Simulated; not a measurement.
Species: Bh III. Configuration: [Rn] 5f14 6d4 7s1 (the NIST ground configuration).

All-electron calculation, Dirac Kohn-Sham, LDA (Slater exchange, Perdew-Wang correlation), spin-unpolarised, spherical densities, point nucleus; open shells are shared between the two j in proportion to 2j + 1. Program: a radial shooting solver on a logarithmic mesh with Libxc functionals.

Energy parts (hartree):
| part | energy |
|---|---|
| total | -41863.8079 |
| kinetic | 57825.1945 |
| electron-nucleus | -114144.6904 |
| Hartree | 15076.8605 |
| exchange-correlation | -621.1726 |

Orbitals (lengths in bohr, moments of r in powers of bohr; <r^-3> diverges for s and p1/2):
\begin{tabular}{lrrrrr}
orbital & occ. & eigenvalue (hartree) & <1/r> & <r^-3> & small-component weight \\ \hline
1s1/2 & 2 & -6249.654 & 169.6 & - & 1.85e-01 \\
2s1/2 & 2 & -1242.661 & 44.57 & - & 4.51e-02 \\
2p1/2 & 2 & -1202.576 & 44.27 & - & 4.52e-02 \\
2p3/2 & 4 & -893.4625 & 27.21 & 62040 & 3.52e-02 \\
3s1/2 & 2 & -328.7005 & 15.73 & - & 1.57e-02 \\
3p1/2 & 2 & -310.7875 & 15.56 & - & 1.57e-02 \\
3p3/2 & 4 & -236.8007 & 11.01 & 16480 & 1.27e-02 \\
3d3/2 & 4 & -210.7800 & 10.92 & 2978 & 1.26e-02 \\
3d5/2 & 6 & -197.4749 & 10.19 & 2062 & 1.20e-02 \\
4s1/2 & 2 & -91.64578 & 6.701 & - & 6.04e-03 \\
4p1/2 & 2 & -83.30395 & 6.565 & - & 5.93e-03 \\
4p3/2 & 4 & -62.61081 & 5.010 & 4716 & 4.78e-03 \\
4d3/2 & 4 & -50.14904 & 4.843 & 826.6 & 4.56e-03 \\
4d5/2 & 6 & -46.66602 & 4.582 & 552.9 & 4.31e-03 \\
4f5/2 & 6 & -30.25004 & 4.361 & 147.9 & 3.96e-03 \\
4f7/2 & 8 & -29.24574 & 4.264 & 135.2 & 3.86e-03 \\
5s1/2 & 2 & -23.01453 & 3.076 & - & 2.22e-03 \\
5p1/2 & 2 & -19.44607 & 2.953 & - & 2.10e-03 \\
5p3/2 & 4 & -13.72427 & 2.347 & 1294 & 1.64e-03 \\
5d3/2 & 4 & -8.68430 & 2.136 & 200.5 & 1.41e-03 \\
5d5/2 & 6 & -7.86014 & 2.027 & 131.0 & 1.31e-03 \\
6s1/2 & 2 & -4.28495 & 1.315 & - & 5.95e-04 \\
6p1/2 & 2 & -3.11598 & 1.192 & - & 5.00e-04 \\
5f5/2 & 6 & -2.08582 & 1.596 & 23.13 & 8.58e-04 \\
6p3/2 & 4 & -2.08239 & 0.9345 & 216.9 & 3.37e-04 \\
5f7/2 & 8 & -1.93524 & 1.552 & 20.60 & 8.19e-04 \\
7s1/2 & 1 & -0.85352 & 0.4969 & - & 9.95e-05 \\
6d3/2 & 1.6 & -0.84958 & 0.6718 & 18.69 & 1.73e-04 \\
6d5/2 & 2.4 & -0.77574 & 0.6283 & 11.46 & 1.52e-04 \\
\end{tabular}

The highest occupied level is 6d5/2 at -21.109 eV. Summed over all electrons, <r^2> = 61.49 bohr^2, which gives a Langevin (diamagnetic) susceptibility term of -48.7 x 10^-6 cm^3/mol. The density falls to 0.001 e/bohr^3 at r = 4.04 bohr.

The run behind this took 0.2 s (wall time) on one thread of AMD EPYC 7R43. The host was shared with other jobs, which can slow a run.
